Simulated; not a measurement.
`[AlH2][CH](S)[GeH3]` + `[SiH3]B[SiH3]` → `[AlH2][B]([SiH3])[SiH3]` + `S[CH2][GeH3]`  (formal exchange of groups at the Al–C bond)

Program: an electronic-structure code. Geometries: PBE0-D4/def2-TZVP. ΔE: electronic, gas phase. CCSD(T)/CBS is the MP2 limit (def2-TZVPP, def2-QZVPP) plus CCSD(T) − MP2 in def2-TZVPP, frozen cores. DFT in def2-TZVPP. B3LYP here is the variant with VWN-RPA as its local correlation; programs differ in this. For Ge outer-core shells are correlated without core-valence functions, which leaves a few kJ/mol of doubt a bond. Scalar relativity is left out up to krypton. One conformer a species, not always the lowest.

```tsv
level	ΔE (kJ/mol)	difference from CCSD(T)/CBS
PBE-D4	-2.5	-12.2
r2SCAN-D4	3.0	-6.7
PBE0-D4	0.4	-9.3
B3LYP-D4	6.3	-3.4
ωB97X-V	7.5	-2.2
ωB97M-V	10.8	1.1
B2PLYP	9.2	-0.5
PBE	-3.5	-13.2
r2SCAN	2.9	-6.8
PBE0	-0.3	-10.0
B3LYP	4.7	-5.0
HF/def2-TZVPP	9.5	-0.2
MP2/def2-TZVPP	16.0	6.3
SCS-MP2/def2-TZVPP	14.7	5.0
CCSD/def2-TZVPP	7.9	-1.8
CCSD(T)/def2-TZVPP	8.0	-1.7
HF/def2-QZVPP	9.8	0.1
MP2/def2-QZVPP	17.0	7.3
SCS-MP2/def2-QZVPP	15.5	5.8
HF/CBS(def2)	9.9	0.2
MP2/CBS(def2)	17.6	7.9
CCSD/CBS(def2)	9.5	-0.2
CCSD(T)/CBS	9.7	0
```

Largest T1 diagnostic among the species: 0.015.

From PBE to PBE0 (25 % exact exchange), in def2-TZVPP and without D4, ΔE moves by +3.2 kJ/mol.

CCSD(T)/CBS has its own doubt, a few kJ/mol and more with outer-core shells, so smaller differences from it don't rank the levels.

Wall-clock times of runs on species here (9 to 12 atoms): PBE-D4/def2-TZVPP single point (4 runs), 2.8 to 3.6 s each on 2 to 4 threads; PBE0-D4/def2-TZVP vibrational analysis (2 runs), 1.9 to 2.3 min each on 2 threads. They ran on Arm Neoverse V1 or Intel Xeon Platinum 8375C. The hosts were shared with other jobs. The program was a development build.
